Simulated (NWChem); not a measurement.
Species: AlH₄OCl; SMILES of its parts O.[AlH2][Cl]

```xyz
7

Al     0.8332    -0.5001    -0.0645
H      1.6133    -0.5959    -1.4392
H      1.4448    -0.9986     1.3189
Cl    -0.5733     1.1429     0.0834
O     -0.6880    -1.8070    -0.2222
H     -1.4761    -1.2361    -0.1979
H     -0.7694    -2.4343     0.5096
```
Atoms are numbered in this order, from 1.

All runs: NWChem. Pople sets run with spherical d functions. Coordinates come from a PBE0/def2-SVP optimisation. B3LYP is NWChem's, with the RPA form of VWN correlation. Atomic charges in e: unrestrained fits to the electrostatic potential beside Mulliken populations; buried atoms are poorly determined by the fit.

For level B3LYP/def2-SVP:

```yaml
ESP Al1: 0.69
Mulliken Al1: 0.59
Mulliken Cl4: -0.36
ESP O5: -0.55
Mulliken O5: -0.22
```

Problem. What are these values for level Hartree-Fock/6-31G*?

Solution. The ESP Al1 is 0.85 and the Mulliken Al1 is 0.73. The Mulliken Cl4 is -0.49. The ESP O5 comes out as -0.67. The Mulliken O5 comes out as -0.91.
